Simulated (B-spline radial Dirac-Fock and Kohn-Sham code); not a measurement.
**How the binding energies of Cm²⁷⁺ add up**

System: curium as Cm²⁷⁺, configuration [Xe] 4f14 5d1; nuclear rms radius 5.8153 fm (A = 247).

Input file task.json (cfg lists n, l and occupation; rrms is the nuclear radius in fm):

```json
{"items": [{
  "Z": 96,
  "q": 27,
  "cfg": [[1, 0, 2], [2, 0, 2], [2, 1, 6], [3, 0, 2], [3, 1, 6], [3, 2, 10], [4, 0, 2], [4, 1, 6], [4, 2, 10], [4, 3, 14], [5, 0, 2], [5, 1, 6], [5, 2, 1]],
  "A": 247,
  "rrms": 5.8153,
  "do": ["binding"]
}]}
```

Launch: `python xray_run.py task.json out`

These are calculated numbers from an atomic code on a B-spline grid; the model is Dirac-Fock ΔSCF + Breit + QED. Correlation and solid-state effects are left out. Energies are counted from the vacuum level.

All terms are in eV, carry their sign (relaxation lowers the binding energy) and add up to the binding energy; ⟨r⟩ is the mean radius of the orbital in the initial state.

| subshell | −ε (Koopmans) | relaxation | Gaunt | retardation | QED | binding energy | ⟨r⟩ (bohr) |
| --- | --- | --- | --- | --- | --- | --- | --- |
| K | 129930.1 | -94.52 | -618.29 | 60.24 | -298.47 | 128979.1 | 0.013 |
| L1 | 25452.6 | -51.24 | -77.17 | 6.12 | -50.80 | 25279.5 | 0.053 |
| L2 | 24580.4 | -57.31 | -129.17 | 11.84 | -5.06 | 24400.7 | 0.043 |
| L3 | 19835.2 | -50.44 | -80.03 | 19.48 | -6.88 | 19717.4 | 0.053 |
| M1 | 7130.8 | -24.27 | -15.87 | 1.31 | -11.96 | 7080.1 | 0.138 |
| M2 | 6734.3 | -25.90 | -26.27 | 1.98 | -1.55 | 6682.6 | 0.129 |
| M3 | 5615.9 | -22.31 | -15.86 | 4.06 | -1.88 | 5579.9 | 0.148 |
| M4 | 4998.5 | -25.97 | -11.90 | 1.21 | 0.80 | 4962.6 | 0.128 |
| M5 | 4778.7 | -24.80 | -8.48 | 1.32 | 0.27 | 4747.0 | 0.133 |
| N1 | 2417.0 | -6.82 | -4.05 | 0.36 | -3.25 | 2403.3 | 0.297 |
| N2 | 2234.1 | -7.03 | -6.62 | 0.50 | -0.35 | 2220.6 | 0.295 |
| N3 | 1929.4 | -5.49 | -3.73 | 1.05 | -0.46 | 1920.7 | 0.330 |
| N4 | 1638.7 | -5.91 | -2.34 | 0.22 | 0.24 | 1630.9 | 0.325 |
| N5 | 1582.7 | -5.47 | -1.50 | 0.26 | 0.11 | ? | 0.335 |
| N6 | 1203.1 | -6.38 | -0.36 | -0.04 | 0.23 | 1196.6 | 0.318 |
| N7 | 1188.0 | -6.13 | 0.04 | -0.03 | 0.18 | 1182.0 | 0.322 |
| O1 | 1044.8 | -0.86 | -1.23 | 0.12 | -0.96 | 1041.9 | 0.586 |
| O2 | 961.4 | -0.88 | -1.89 | 0.14 | -0.09 | 958.6 | 0.599 |
| O3 | 872.1 | -0.66 | -1.09 | 0.32 | -0.12 | 870.5 | 0.655 |
| O4,5 | 746.9 | -0.53 | -0.49 | 0.08 | 0.05 | 746.0 | 0.702 |

Task: Which binding energy belongs in the row of N5?

Result: 1576.1 eV, the sum of the terms in that row (to rounding).

For the deepest level, K (1s), the Breit terms make up -0.433 % of the binding energy, QED -0.231 % and orbital relaxation -0.073 %.

Spin-orbit splittings: 2p 4683.4 eV, 3p 1102.7 eV, 3d 215.7 eV, 4p 299.8 eV, 4d 54.82 eV, 4f 14.52 eV, 5p 88.11 eV.

Going to the tabulated ground configuration of the next ion removes an electron from O4,5 (5d), computed at 746.0 eV. NIST lists 755 ± 4 eV as the ionisation energy of this species (theoretical), +9.00 eV from the computed value. Where a p, d or f shell is open in either ion the computed value averages over both j values and all terms, while the table refers to the lowest levels; that difference holds spin-orbit splitting (largest in heavy or highly charged ions), term energies where several electrons share open shells, and correlation, and it can reach 10 % or more.
